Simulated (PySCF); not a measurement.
C2H5FO2Si, SMILES FC1([SiH3])OCO1. Geometry: B3LYP-D3(BJ)/def2-SVP. The structure was generated by enumeration, and PubChem lists no compound with its InChIKey, so it may never have been made.

The numbers are results of B3LYP-D3(BJ)/def2-SVP (PySCF 2.14.0), not measurements.

Harmonic wavenumbers (cm⁻¹): 132, 148, 215, 236, 409, 449, 588, 635, 653, 909, 944, 947, 966, 984, 1044, 1077, 1098, 1125, 1160, 1214, 1388, 1543, 2243, 2254, 2258, 3016, 3080. Rotational constants (GHz): 4.686, 2.405, 2.063; symmetry number 1.

Q: Work out the zero-point energy and the ideal-gas rigid-rotor harmonic-oscillator thermochemistry at 298.15 K and 1 atm.

A: ZPE = ½ Σ hcν = ½ × 30713 cm⁻¹ = 183.70 kJ/mol. H − E(el) = 203.47 kJ/mol. Entropy in J/(mol K): translation 167.16, rotation 113.08, vibration 55.95, total 336.19. G − E(el) = 103.23 kJ/mol. Cp = 105.04 J/(mol K). Modes under 150 cm⁻¹ make the vibrational entropy uncertain.
